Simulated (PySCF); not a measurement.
[Mo(CH3)6], neutral singlet in the gas phase. 

Z-matrix (Å, degrees):
```
Mo
C 1 2.1201
H 2 1.1060 1 118.59
H 2 1.1100 3 109.37 1 127.48
H 2 1.1161 3 108.95 4 118.14
C 1 2.1202 2 97.18 3 -174.89
H 6 1.1060 1 118.60 2 -76.74
H 6 1.1100 7 109.37 1 127.45
H 6 1.1161 7 108.95 8 118.15
C 1 2.1202 2 97.18 3 -76.68
H 10 1.1060 1 118.58 2 -174.89
H 10 1.1100 11 109.37 1 127.47
H 10 1.1161 11 108.94 12 118.14
C 1 2.1925 2 134.71 3 0.25
H 14 1.1040 1 117.12 2 86.70
H 14 1.1097 15 109.31 1 124.62
H 14 1.1119 15 109.05 16 118.52
C 1 2.1925 2 127.93 3 107.71
H 18 1.1040 1 117.13 2 -99.40
H 18 1.1097 19 109.31 15 98.01
H 18 1.1120 19 109.04 20 118.52
C 1 2.1925 2 75.68 3 50.71
H 22 1.1040 1 117.12 2 172.67
H 22 1.1097 23 109.32 15 160.46
H 22 1.1120 23 109.04 24 118.53
```
Charge 0, spin multiplicity 1.

All levels are single points at this geometry (PBE-D3(BJ)/def2-SVP); Pople sets use spherical d functions. Orbital energies aren't observables, and empty levels follow the basis.

B3LYP/LANL2DZ in PySCF gives dipole (D) = 1.17.

Task: Estimate the dipole (D) from each of these levels: PBE-D3(BJ)/def2-TZVP in PySCF; TPSSh-D3(BJ)/def2-TZVP in PySCF; M06-2X/6-31G* (LANL2DZ on Mo) in PySCF; SVWN5/6-31G* (LANL2DZ on Mo) in PySCF; HF/6-31G* (LANL2DZ on Mo) in PySCF.

Result: 
```json
[
 {"level": "PBE-D3(BJ)/def2-TZVP in PySCF", "dipole (D)": "1.49"},
 {"level": "TPSSh-D3(BJ)/def2-TZVP in PySCF", "dipole (D)": "1.40"},
 {"level": "M06-2X/6-31G* (LANL2DZ on Mo) in PySCF", "dipole (D)": "1.24"},
 {"level": "SVWN5/6-31G* (LANL2DZ on Mo) in PySCF", "dipole (D)": "1.48"},
 {"level": "HF/6-31G* (LANL2DZ on Mo) in PySCF", "dipole (D)": "0.66"}
]
```
